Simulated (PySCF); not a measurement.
## Spinor energies of Hs⁶⁸⁺ (hassium, charge +68)

Start: [Kr] 4d4; 4d3/2 filled at m_j = -3/2, -1/2, +1/2, +3/2. Calculated with PySCF 2.14 in an uncontracted even-tempered set (15 s from 14 bohr⁻², ratio 2.8; 14 p from 18 bohr⁻², ratio 2.8; 9 d from 18 bohr⁻², ratio 2.8; 3 f from 66 bohr⁻², ratio 3): generalised Hartree-Fock with the X2C-1e Hamiltonian and a Gaussian nucleus; one run each with spin-orbit coupling (SO) switched off, then screened by Boettger's factors.

```
spinor shell  electrons  ε, spin-free (eV)  ε, screened SO (eV)  weight of nominal j (screened SO)  rms radius, screened SO (bohr)
       1s1/2          2          -178639.8            -178387.7                              1.000                          0.0116
       2s1/2          2           -39325.3             -39236.5                              1.000                          0.0475
       2p1/2          2           -31442.5             -38198.5                              1.000                          0.0390
       2p3/2          4           -31442.5             -29376.9                              1.000                          0.0509
       3s1/2          2           -13521.6             -13487.3                              1.000                           0.122
       3p1/2          2           -11358.8             -13018.7                              1.000                           0.114
       3p3/2          4           -11358.8             -10818.5                              1.000                           0.136
       3d3/2          4            -9913.9             -10144.4                              1.000                           0.117
       3d5/2          6            -9913.9              -9733.0                              1.000                           0.122
       4s1/2          2            -6272.2              -6259.1                              1.000                           0.255
       4p1/2          2            -5501.0              -6071.6                              1.000                           0.247
       4p3/2          4            -5501.0              -5309.1                              1.000                           0.280
       4d3/2          4            -4955.5              -5023.7                              1.000                           0.266
```

```csv
quantity,spin-free,screened SO
E (hartree),-38478.63057,-38766.64311
M_J,0,0
⟨J²⟩,4.000,0.000
⟨L²⟩,6.000,2.883
⟨S²⟩,6.000,2.883
```

Breit and QED terms are absent; they matter most for the inner s and p1/2 levels.

Densities and radii are taken from the X2C orbitals without a picture-change correction, which distorts them close to the nucleus.

Without spin-orbit coupling the j labels of p, d and f shells carry no meaning; the spin-free column gives the mean over the occupied spinors of each nl shell, and its ⟨J²⟩ belongs to a mixture of degenerate components.

Cost: of two timed runs behind this, the shorter took 8.3 s of wall time and the longer 16 s, on one thread of Arm Neoverse V1. The hosts were shared with other jobs. Work shared with other runs, such as the integrals, isn't counted.
